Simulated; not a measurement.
Cost and result up the ladder for cis-Mn(MeOH)2(tfac)2 (C12H16F6MnO6) (41 atoms). The state is a sextet with charge 0. Geometry: PBE-D4/def2-SVP.

```xyz
41

C    -0.308    3.615    0.405
C     3.568    0.300    1.420
C    -0.749   -0.231   -2.062
C    -1.895   -0.998   -2.679
C     0.535   -0.272   -2.695
C     1.673    0.321   -2.142
C     3.006    0.238   -2.907
C    -2.111    0.036    2.117
C    -3.399    0.604    2.672
C    -2.052   -1.358    1.812
C    -0.929   -2.001    1.276
C    -1.045   -3.494    0.910
F     3.488    1.478   -3.147
F     2.911   -0.404   -4.091
F     3.933   -0.419   -2.161
F    -1.023   -3.633   -0.443
F    -2.182   -4.073    1.357
F    -0.003   -4.192    1.405
Mn    0.415    0.583    0.606
O     0.840    2.788    0.618
O     2.217    0.035    1.806
O    -0.980    0.384   -0.973
O     1.770    0.940   -1.024
O    -1.158    0.860    1.939
O     0.212   -1.501    0.995
H     1.363    2.727   -0.213
H    -0.022    4.684    0.315
H    -0.964    3.484    1.286
H    -0.875    3.303   -0.500
H     2.041   -0.931    1.795
H     4.282   -0.158    2.138
H     3.701    1.398    1.447
H     3.784   -0.051    0.390
H    -2.846   -0.461   -2.499
H    -1.965   -1.978   -2.160
H    -1.757   -1.188   -3.760
H     0.635   -0.800   -3.651
H    -3.887    1.211    1.881
H    -3.170    1.293    3.509
H    -4.109   -0.173    3.007
H    -2.946   -1.965    1.999
```

The program on 4 threads of AMD EPYC 7R13 on a shared host and a share (37 GiB) of an NVIDIA H100 80GB HBM3. Times are rough, and most runs start from the orbitals of an earlier one. PBE0-D4/def2-TZVP serves as the yardstick here, not as an exact answer. Differences are given only for rows in sets of like size (and for xTB, whose basis is part of the method), since another set adds its own error. Binding counts from free atoms at the same level (C triplet, F doublet, Mn sextet, O triplet, H doublet; other spins of the atoms weren't run), without zero-point energy or a counterpoise term.

Correlated methods freeze 29 core orbitals; core or outer-core shells of Mn are correlated, in sets that lack core-valence functions. The rows differ in basis, and correlated rows in double-zeta sets carry the largest basis error. Single mean-field runs in def2-SVP, def2-TZVP are fitted with def2-universal-jkfit. No other spin state of charge 0 was run.

Run but left out: HF/STO-3G (⟨S²⟩ 9.36, where a pure state has 8.75).

Correlated methods converge slowly with the basis, most of all in double-zeta sets.

```tsv
level	functions	binding energy per atom (eV)	difference from PBE0-D4/def2-TZVP (eV)
PBE0-D4/def2-TZVP	885	4.46	0.00
PBE-D4/def2-SVP	447	4.72	–
PBE-D4/def2-TZVP (with forces)	885	4.62	0.15
r2SCAN-D4/def2-TZVP	885	4.48	0.01
MP2/def2-SVP	447	4.38	–
PBE0-D4/def2-SVP	447	4.56	–
```

Problem. Estimate how long each takes.

Solution. PBE-D4/def2-SVP 7 s; PBE0-D4/def2-SVP 8 s; MP2/def2-SVP 13 s; PBE-D4/def2-TZVP (with forces) 13 s; r2SCAN-D4/def2-TZVP 14 s; PBE0-D4/def2-TZVP 15 s. On shared hardware such times vary by a factor of up to 3.
